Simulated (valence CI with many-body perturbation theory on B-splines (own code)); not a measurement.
Fr4+: key properties

Computed by relativistic CI+MBPT: five valence electrons over a frozen Dirac-Fock core [Xe] 4f14 5d10, radial functions for each j: 9 s, 9 p, 8 d, 6 f, 3 g, 1 h, with the one-electron correlation potential Σ1, the two-electron term Σ2, the three-electron term Σ3, Breit, model QED; selected CI, second order for the rest, scaled by the run's own slope (own B-spline code, finite nucleus).

No measured spectrum was set against this ion. As an estimate, levels hold to about 250 cm⁻¹ or 0.2 % of their energy and the worst to 1 %, as in measured heavy ions of charge 2 to 7; those with d or f electrons hold less well. Core correlation moves these levels by up to 11000 cm⁻¹, and in measured spectra 5 to 20 % of such shifts remained as error; rates that hang on mixing are uncertain with them. Among the levels kept, up to 590 cm⁻¹ of a level comes from second order outside the variational space, and about a tenth of that is noise between levels of different J, which matters for small intervals.

Levels are named by their leading jj configuration (3d3/2^4 stands for four electrons in 3d with j = 3/2), which in mixed levels can hold well under half, so a name can repeat and another be missing.

Rates and lifetimes use the calculated energies. Strong lines usually hold to 10 to 20 %, long lifetimes can be off by a factor of two.

(1) What is the ground level?

(2) How well does LS coupling describe the low levels?

(3) What is the ionisation energy?

(4) What are the static dipole polarisabilities of the lowest levels?

(5) Among levels below 220230 cm⁻¹, which E1 lines absorb most strongly from the ground level?

(6) Where does the other parity begin?

Answers

(1) (6s^2 6p1/2^2 6p3/2) J=3/2, composition 38 % 6s²6p³ ²P° + 37 % 6s²6p³ ⁴S° + 22 % 6s²6p³ ²D°, g = 1.463.

(2) Among the lowest 20 levels the leading LS term, summed over configurations, holds 52 % on average. For single configurations the figures are 46 % in LS and 78 % in jj coupling. Terms mix most in the J = 7/2 level at 163370 cm⁻¹, where the leading one holds 24 %.

(3) 51.014 eV; NIST lists 50 ± 1.9 eV (theoretical).

(4) (6s^2 6p1/2^2 6p3/2) J=3/2 7.61 (tensor -0.15); (6s^2 6p1/2 6p3/2^2) J=3/2 8.38; (6s^2 6p1/2 6p3/2^2) J=5/2 8.42 (tensor 0.025); (6s^2 6p1/2 6p3/2^2) J=1/2 8.53 bohr³, of which the core gives 1.26.

(5) to (6s^2 6p1/2 6p3/2 6d3/2) J=5/2 at 50.93 nm, f = 1.05; to (6s^2 6p1/2 6p3/2 7s) J=3/2 at 49.33 nm, f = 0.563; to (6s^2 6p1/2 6p3/2 6d3/2) J=3/2 at 49.55 nm, f = 0.553.

(6) At (6s^2 6p1/2^2 6d3/2) J=3/2, 140110 cm⁻¹.

Timing: the calculation behind this took 14 min of wall time on one thread of Intel Xeon at 2.3 GHz. The host was shared with other jobs, which can slow a run.
